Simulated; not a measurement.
Species: AlPH$_{6}$, charge 0, singlet. AlPH6 (SMILES P.[AlH3]).
B3LYP-D3(BJ)/def2-TZVP minimum from the program:
```xyz
8

Al     0.4956     1.0873     0.7119
H      1.7030     0.3212     1.4092
H      0.8043     2.0110    -0.5461
H     -0.8191     1.3712     1.5615
P     -0.4113    -0.9022    -0.5907
H      0.4237    -1.5415    -1.5270
H     -1.5435    -0.7225    -1.4082
H     -0.8425    -2.0406     0.1169
```
Charge 0, spin multiplicity 1.

Quantity: atomisation energy (electronic, to ground-state atoms), in kcal/mol. UHF or UKS for unpaired electrons; spin-orbit terms are left out. CBS(X,Y): correlation extrapolated as X^-3, Hartree-Fock from the larger set. A bracket is a step between two methods taken in the basis named. Functionals run without relativity, which enters their misses. Double hybrids freeze cores in their MP2 part. 'core' is core correlation in cc-pwCVTZ (1s frozen past Ne), 'X2C' scalar relativity in cc-pVTZ-DK, both at CCSD(T). For partners of very few electrons the exact lower level stands in for a higher one.

CCSD(T)/CBS(cc-pV(T+d)Z,cc-pV(Q+d)Z) + [CCSDT(Q) - CCSD(T)]/cc-pV(T+d)Z + core + X2C gives 471.1 kcal/mol.

Question: What does PBE/def2-TZVPD give here, and how do the other levels compare?

Answer: PBE gives 458.8 kcal/mol, 12.3 kcal/mol below it. Differences of the others: r2SCAN/def2-TZVPD -2.4; B3LYP/def2-TZVPD -1.4; PBE0/def2-TZVPD -12.1; wB97M-V/def2-TZVPD 2.6; B2PLYP/def2-TZVPD -9.6; CCSD(T)/CBS(cc-pV(T+d)Z,cc-pV(Q+d)Z) + core + X2C -0.2 kcal/mol. Nearer than PBE: r2SCAN/def2-TZVPD, B3LYP/def2-TZVPD, PBE0/def2-TZVPD, wB97M-V/def2-TZVPD, B2PLYP/def2-TZVPD, CCSD(T)/CBS(cc-pV(T+d)Z,cc-pV(Q+d)Z) + core + X2C.
